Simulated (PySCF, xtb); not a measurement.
Al(All)(Me)(OH) (C4H9AlO), SMILES C=C[CH2][Al]([CH3])[OH].

xtb with GFN2-xTB at its own geometry gives an orbital gap of 3.58 eV and a dipole moment of 1.50 D.

Geometry: PBE0-D3(BJ)/def2-SVP. The values are those of a single conformer.

### Question
What does HF/def2-TZVP (PySCF) give? (The exact figures need the calculation; the answer reports its results.)

### Answer
gap 11.63 eV (levels -8.95 and 2.68 eV), dipole 1.00 D.
